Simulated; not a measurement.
Q: All-electron atom: At3+ in [Hg] 6p2. Calculated with a radial shooting solver on a logarithmic mesh with Libxc functionals: scalar-relativistic Kohn-Sham, PBEsol, spin-polarised, spherical densities, finite nucleus; open shells are filled with parallel spins first (spin-orbit coupling, left out, can overturn this in heavy ions); Fermi nuclear charge, rms radius 5.5391 fm. Some entries of the table are withheld. Estimate them.

orbital,occ.,eigenvalue (hartree),<r> (bohr),<1/r> (bohr^-1)
1s up,1,-3522.632,0.01529,107.2
1s down,1,-3522.630,0.01529,107.2
2s up,1,-639.6169,0.06433,25.20
2s down,1,-639.6161,0.06433,25.20
2p up,3,-544.4826,0.05883,21.86
2p down,3,-544.4812,0.05883,21.86
3s up,1,-156.9045,0.1660,9.334
3s down,1,-156.9034,0.1660,9.334
3p up,3,-129.8999,0.1685,8.371
3p down,3,-129.8987,0.1685,8.371
3d up,5,-103.5370,0.1528,7.833
3d down,5,-103.5359,0.1528,7.833
4s up,1,-37.79303,0.3634,4.039
4s down,1,-37.79120,0.3634,4.039
4p up,3,-28.94393,0.3885,3.612
4p down,3,-28.94197,0.3885,3.612
4d up,5,-19.07127,0.4065,3.255
4d down,5,-19.06908,0.4064,3.255
4f up,7,-8.26785,0.4177,2.883
4f down,7,-8.26542,0.4177,2.883
5s up,1,-7.96164,0.7884,1.743
5s down,1,-7.95656,0.7883,1.743
5p up,3,(1),0.8945,(2)
5p down,3,(3),0.8938,(4)
5d up,5,-2.56278,1.117,1.174
5d down,5,-2.54999,1.110,1.180
6s up,1,-1.76592,1.852,0.6960
6s down,1,-1.70657,1.837,0.7048
6p up,2,-1.21889,2.246,0.5647
6p down,0,-1.14903,2.250,0.5661

A: 
(1) 5p up eigenvalue (hartree): -5.40410
(2) 5p up <1/r> (bohr^-1): 1.500
(3) 5p down eigenvalue (hartree): -5.39872
(4) 5p down <1/r> (bohr^-1): 1.501

Cost: the run behind this took 0.32 s of wall time on one thread (processor not recorded).
